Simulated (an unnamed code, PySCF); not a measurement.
System: CH$_{3}$BO (charge +1, doublet). 
Coordinates optimised at B3LYP-D3(BJ)/def2-TZVP (unnamed code):
```xyz
6

B     -1.1484    -0.2071    -0.5707
H     -2.1131    -0.0085     0.2978
H     -1.9891     0.7400    -0.2234
H     -1.3505    -0.8443    -1.5339
O      1.2399     0.1355     0.4896
C      0.2126     0.0108     0.0661
```
Charge +1, spin multiplicity 2.

Total electronic energies in hartree. Cores are frozen in the correlated levels unless marked. UHF or UKS for open shells. No spin-orbit coupling. Non-relativistic. CBS marks a two-point X^-3 extrapolation of the correlation energy; Hartree-Fock from the larger set. The bracket is a focal-point correction in the basis named.

```
level                                                                 program  energy (Eh)
-------------------------------------------------------------  --------------  -----------
HF/cc-pVTZ                                                            unnamed   -138.83491
RI-HF/aug-cc-pVQZ                                                     unnamed   -138.84543
PBE/def2-TZVPD                                                        unnamed   -139.46584
PBE-D3(BJ)/def2-TZVPD                                         unnamed + dftd3   -139.46846
BLYP-D4/def2-TZVPD                                            unnamed + dftd4   -139.60880
BLYP/def2-TZVPD                                                       unnamed   -139.60468
TPSS/def2-TZVPD                                                         PySCF   -139.66784
B3LYP-D4/def2-TZVPD                                           unnamed + dftd4            …
MN15-D3(BJ)/def2-TZVPD                                          PySCF + dftd3   -139.47459
HSE06/def2-TZVPD                                                      unnamed            …
PBE-QIDH/def2-TZVPD                                                   unnamed   -139.43916
RI-MP2/aug-cc-pVTZ                                                    unnamed   -139.31380
RI-MP2/CBS(aug-cc-pVTZ,aug-cc-pVQZ)                                   unnamed    -139.3722
SCS-MP2/6-31G                                                         unnamed   -138.95897
RI-MP2/CBS(aug-cc-pVTZ,aug-cc-pVQZ)+[CCSD(T)-MP2]/aug-cc-pVTZ         unnamed    -139.4102
```

Problem. Some entries are withheld; supply them.

Solution. 
- B3LYP-D4/def2-TZVPD, energy (Eh): -139.64418
- HSE06/def2-TZVPD, energy (Eh): -139.46032
